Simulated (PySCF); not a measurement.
C3H8BeSe, singlet, at a GFN2-xTB geometry (such geometries of metal compounds can be far from the true shape).

The PySCF input:
```python
from pyscf import gto, scf, dft, solvent

mol = gto.M(
    atom='''
Be   -0.200939   -0.441753    0.359619
C    -1.095410   -1.526530   -0.645940
C    -0.533697   -2.903364   -1.030246
C    -1.180226   -0.653436   -1.918214
H    -2.134270   -1.712996   -0.347810
H    -1.147354   -3.358389   -1.809205
H     0.482785   -2.823929   -1.408471
H    -0.524935   -3.570297   -0.172007
H    -1.629673    0.317468   -1.710941
H    -1.793003   -1.147933   -2.673088
H    -0.195651   -0.484483   -2.352034
Se    0.686325    1.287194    0.837323
H     1.266795    1.282958    2.132486
''',
    basis='6-31g',
    charge=0,
    spin=0,
    verbose=4,
)

mf = dft.RKS(mol)
mf.xc = 'pbe0'
mf = mf.PCM()
mf.with_solvent.method = 'COSMO'
mf.with_solvent.eps = 8.93
mf.kernel()
mf.analyze()
```

Q: What does this run give for the HOMO energy, nuclear repulsion energy, number of basis functions, total energy, dipole moment, HOMO-LUMO gap?

A: 
The HOMO energy comes out as -7.10 eV. The nuclear repulsion energy is 257.7911 Eh and the number of basis functions is 79. The total energy is -2534.5964 Eh and the dipole moment is 2.25 D. The HOMO-LUMO gap is 6.88 eV.
